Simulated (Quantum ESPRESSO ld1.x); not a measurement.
Input file for ld1.x (Quantum ESPRESSO 7.5):

```
 &input
    zed=91.0,
    iswitch=1,
    rel=1,
    lsd=1,
    dft='PZ',
    config='[He] 2s1',
    verbosity='high',
    prefix='ld1',
    max_out_wfc=37,
    file_charge='ld1.rho',
 /
```

It prints (banner and zero overlaps left out):

```
     Program LD1 v.7.5 starts

     --------------------------- All-electron run ----------------------------

     scalar relativistic calculation

     atomic number is 91.00
     dft =PZ   lsd =1 sic =0 latt =0  beta=0.20 tr2=1.0E-14
     Exchange-correlation= PZ
                           (   1   1   0   0   0   0   0)
     mesh =2141 r(mesh) = 100.39782 a.u. xmin = -8.00 dx = 0.00800
     1 Ry =  13.60569312 eV, c = 137.03599908

     n l     nl                  e(Ry)          e(Ha)          e(eV)
     1 0     1S 1( 1.00)   -9235.821537767   -4617.910768884-125659.7535816
     2 0     2S 1( 1.00)   -2344.664499896   -1172.332249948 -31900.7856620
     1 0     1S 2( 1.00)   -9232.862888305   -4616.431444153-125619.4991050
     2 0     2S 2( 0.00)   -2333.715729767   -1166.857864883 -31751.8200555

     final scf error:  5.8E-15 reached in  13 iterations

     Etot =  -21152.917369 Ry,  -10576.458684 Ha, -287800.102378 eV
     Total magnetization:    1.00 Bohr mag.

     Ekin =   28027.950905 Ry,   14013.975453 Ha,  381339.698882 eV
     Encl =  -49425.428441 Ry,  -24712.714221 Ha, -672467.211846 eV
     Eh   =     386.722004 Ry,     193.361002 Ha,    5261.620906 eV
     Exc  =    -142.161836 Ry,     -71.080918 Ha,   -1934.210321 eV
```

Run on one thread of a shared host, so times are rough (Intel(R) Xeon(R) Processor @ 2.60GHz): 0.5 s of CPU time, 0.7 s wall, 13 iterations on 2141 mesh points.
